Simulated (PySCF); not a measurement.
Orbital gap (eV) of eight silicon and germanium compounds: PBE beside HF, computed with PySCF for isolated molecules in the bases named; differences from unrounded values. The eight are the first of their class met in an unordered collection, after screening for sound electronic states; none was chosen by its value. Each molecule has one DFT geometry for both levels.

| molecule | basis | HF |
|---|---|---|
| difluoromethyl(fluoro)silane (CH3F3Si), SMILES F[SiH2]C(F)F | def2-TZVP | 15.51 |
| Si(CCH)(Cl)2(OMe) (C3H4Cl2OSi), SMILES C#C[Si](Cl)(Cl)OC | def2-TZVP | 14.42 |
| Se(OH)(OSiH3) (H₄O₂SeSi), SMILES O[Se]O[SiH3] | def2-TZVP | 11.96 |
| CH₈FN₃Si, SMILES N[Si](N)(N)CF | def2-TZVP | 14.08 |
| Si(Cl)2(Me)(SiH3) (CH6Cl2Si2), SMILES C[Si]([SiH3])(Cl)Cl | def2-TZVP | 13.81 |
| C2H5NOSi, SMILES [SiH2](O)CC#N | def2-TZVP | 14.48 |
| BrF2GeHO, SMILES [OH][Ge]([F])([F])[Br] | def2-TZVP | 14.86 |
| C2H7NSi2, SMILES [SiH3][C@H]1N=C[SiH2]1 | def2-TZVP | 12.86 |

**Question.** Estimate the PBE values and say how PBE differs from HF over the set. (Estimate from the structure and the level; the computed values follow.)

**Answer.** 
| molecule | PBE | difference |
|---|---|---|
| difluoromethyl(fluoro)silane (CH3F3Si), SMILES F[SiH2]C(F)F | 5.90 | -9.61 |
| Si(CCH)(Cl)2(OMe) (C3H4Cl2OSi), SMILES C#C[Si](Cl)(Cl)OC | 5.52 | -8.90 |
| Se(OH)(OSiH3) (H₄O₂SeSi), SMILES O[Se]O[SiH3] | 3.16 | -8.80 |
| CH₈FN₃Si, SMILES N[Si](N)(N)CF | 5.64 | -8.45 |
| Si(Cl)2(Me)(SiH3) (CH6Cl2Si2), SMILES C[Si]([SiH3])(Cl)Cl | 5.71 | -8.11 |
| C2H5NOSi, SMILES [SiH2](O)CC#N | 6.40 | -8.08 |
| BrF2GeHO, SMILES [OH][Ge]([F])([F])[Br] | 5.41 | -9.45 |
| C2H7NSi2, SMILES [SiH3][C@H]1N=C[SiH2]1 | 3.58 | -9.27 |
PBE lies below HF in 8 and above it in 0 of the eight; the mean signed difference is -8.83 and the largest -9.61 eV.
